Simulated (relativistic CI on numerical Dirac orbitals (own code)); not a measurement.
Radial parameters of Th85+

Method of calculation: Dirac-Coulomb-Breit CI, orbitals from a KLI potential per configuration, QED by a radiative potential, unscaled Slater integrals (own radial code, finite nucleus).

Slater integrals F^k, G^k are unscaled and averaged over j, outside the closed core 1s2; ζ comes from projecting the Hamiltonian with its Breit term on Σ l·s of the shell.

- 2s2 2p: ζ(2p) = 1.9785e+07 cm⁻¹; <r>(2p) = 0.0517, <r^2>(2p) = 0.003292 (bohr units).
- 2s 2p2: F^2(2p,2p) = 1.7835e+06, G^1(2s,2p) = 1.9634e+06, ζ(2p) = 1.9761e+07 cm⁻¹; <r>(2s) = 0.05653, <r^2>(2s) = 0.003842, <r>(2p) = 0.05172, <r^2>(2p) = 0.003294 (bohr units).
- 2p3: F^2(2p,2p) = 1.782e+06, ζ(2p) = 1.9738e+07 cm⁻¹; <r>(2p) = 0.05176, <r^2>(2p) = 0.0033 (bohr units).

Averages of the first 10 configurations, taken without configuration mixing, which lowers the lowest level and can move excited configurations by several eV; other configurations of the list can lie among them:

```tsv
Configuration	Parity	States	Average energy above the lowest level (eV)
2s2 2p	odd	6	2456.4
2s 2p2	even	30	5258.3
2p3	odd	20	8142.1
2s2 3s	even	2	17078.3
2p2 3s	even	30	22681.5
2s2 3p	odd	6	17925.1
2p2 3p	odd	90	23510.1
2s2 3d	even	10	18517.5
2p2 3d	even	150	24103.7
2s 2p 3s	odd	24	19838.7
```

Timing: the run behind this took 0.64 s of wall time on one thread (processor not recorded).
